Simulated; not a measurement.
Someone meant to run MP2/STO-3G on C6H13O, doublet, at a GFN2-xTB geometry.

The program was given this input:
Input:
```yaml
crystal:
  periodic: [false, false, false]
  atoms:
    - {symbol: C, position_ang: [-1.38542588, -1.24611741, -1.15825996]}
    - {symbol: C, position_ang: [-1.28164433, -0.78156048, 0.23741676]}
    - {symbol: C, position_ang: [-2.06671238, 0.50601947, 0.47381936]}
    - {symbol: C, position_ang: [0.19691125, -0.64418768, 0.66477877]}
    - {symbol: C, position_ang: [0.99828683, 0.30993029, -0.22756720]}
    - {symbol: C, position_ang: [2.48991908, -0.02682553, -0.19550963]}
    - {symbol: O, position_ang: [0.77420538, 1.63034663, 0.22965947]}
    - {symbol: H, position_ang: [-0.80027265, -2.08141567, -1.49289813]}
    - {symbol: H, position_ang: [-2.07632384, -0.79706450, -1.84332604]}
    - {symbol: H, position_ang: [-1.70353196, -1.55905497, 0.90184723]}
    - {symbol: H, position_ang: [-3.10700639, 0.37285056, 0.18530611]}
    - {symbol: H, position_ang: [-2.02943018, 0.78485542, 1.52377934]}
    - {symbol: H, position_ang: [-1.64076410, 1.31922168, -0.10536649]}
    - {symbol: H, position_ang: [0.24804038, -0.27346668, 1.68897304]}
    - {symbol: H, position_ang: [0.66252442, -1.62986023, 0.62660201]}
    - {symbol: H, position_ang: [0.62825623, 0.20941345, -1.26417294]}
    - {symbol: H, position_ang: [3.05285872, 0.67585659, -0.80914361]}
    - {symbol: H, position_ang: [2.66086899, -1.02907958, -0.57834581]}
    - {symbol: H, position_ang: [2.86057828, 0.03079947, 0.82569540]}
    - {symbol: H, position_ang: [1.34255136, 2.23061957, -0.26429468]}
basis:
  gaussian:
  orbitals: STO-3G
magnetization: {spin_polarized: true, initial_magnetization: 1}
correlation: {method: mp2}
```

It wrote (shortened):

```
Error: YAML parse error: error: line 25 column 11: `gaussian:` is empty; name the basis at `orbitals`, or remove the key
  --> <input>:25:11
   |
23 |     - {symbol: H, position_ang: [1.34255136, 2.23061957, -0.26429468]}
24 | basis:
25 |   gaussian:
   |           ^ `gaussian:` is empty; name the basis at `orbitals`, or remove the key
26 |   orbitals: STO-3G
27 | magnetization: {spin_polarized: true, initial_magnetization: 1}
   |
```

### Question
Why isn't this the intended calculation, and what should change?

### Answer
The block under gaussian lost its indent. The program stops before any SCF cycle: `Error: YAML parse error: error: line 25 column 11: 'gaussian:' is empty; name the basis at 'orbitals', or remove the key`. Mend: indent orbitals under gaussian.
```diff
   gaussian:
-  orbitals: STO-3G
+    orbitals: STO-3G
 magnetization: {spin_polarized: true, initial_magnetization: 1}
```
The mended run converges to -306.12642 Eh.
